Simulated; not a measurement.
A nudged elastic band was laid between two geometries of BClFH4N (8 atoms, charge 0, multiplicity 1).

Level of theory: RKS B3LYP-D4/def2-SVP.

```yaml
movable_images: 7
climbing_image: yes
spring: 5.0 eV/Å²
optimiser: quadratic models (default)
start_path: through a guess of the saddle point
force_threshold: 0.03 eV/Å
iteration_limit: 60
end_points: relaxed
```

First end point:

```xyz
8
Properties=species:S:1:pos:R:3
B 0.011 -0.167 0.161
F 0.215 0.640 1.254
H 0.956 -0.282 -0.597
Cl -1.599 0.171 -0.717
N -0.240 -1.670 0.810
H -0.403 -2.358 0.071
H 0.561 -1.969 1.374
H -1.073 -1.643 1.407
```

Last end point:

```xyz
8
Properties=species:S:1:pos:R:3
B -0.013 -0.626 -0.391
F -0.438 0.278 2.341
H 1.033 -0.056 -0.525
Cl -1.446 -0.064 -1.253
N -0.109 -1.751 0.451
H -0.939 -2.336 0.471
H 0.724 -2.202 0.816
H -0.384 -0.523 1.853
```

Question: Which bonds break or form, and what moves?

Answer: Bonds broken: B1–F2, N5–H8. Bonds formed: F2–H8. BClFH4N becomes BClH3N + FH.

Question: Give the energies along the band, and the barrier.

Answer: The forces met the threshold. The highest image is number 6 of 0 to 8, 149.0 kJ/mol above the first end and 46.4 kJ/mol above the last; the last end lies 102.5 kJ/mol above the first. A vibrational analysis at the climbing image gives one clearly imaginary mode, 740i cm⁻¹: a first-order saddle point. The orbitals stay closed-shell, which can raise the energy where a bond breaks towards radicals; this wasn't checked here.

```
image  path coordinate (Å)  energy (kJ/mol)  B1–F2 (Å)  N5–H8 (Å)  F2–H8 (Å)
    0                 0.00              0.0       1.37       1.03       2.63
    1                 0.40              0.9       1.37       1.03       2.51
    2                 0.81              3.0       1.37       1.02       2.41
    3                 1.21              4.7       1.38       1.02       2.34
    4                 1.62             15.3       1.40       1.03       1.97
    5                 2.02             79.1       1.52       1.11       1.47
    6                 2.43            149.0       1.79       1.41       1.08
    7                 2.96            113.5       2.39       1.77       0.95
    8                 3.50            102.5       2.91       1.88       0.94
```

Question: What is the geometry of the highest image?

Answer: 
```xyz
8
Properties=species:S:1:pos:R:3
B -0.053 -0.422 -0.015
F -0.358 0.315 1.583
H 1.037 -0.019 -0.308
Cl -1.444 0.002 -1.062
N -0.152 -1.752 0.694
H -0.949 -2.335 0.447
H 0.700 -2.307 0.748
H -0.353 -0.761 1.675
```

Question: What are the harmonic wavenumbers there?

Answer: 740i, 238, 317, 421, 523, 694, 773, 848, 912, 1000, 1102, 1216, 1257, 1565, 1996, 2669, 3532, 3625 cm⁻¹.

Time of the run: 4.7 min on 1 thread of Arm Neoverse V2, on a shared host, peak memory 0.16 GiB.
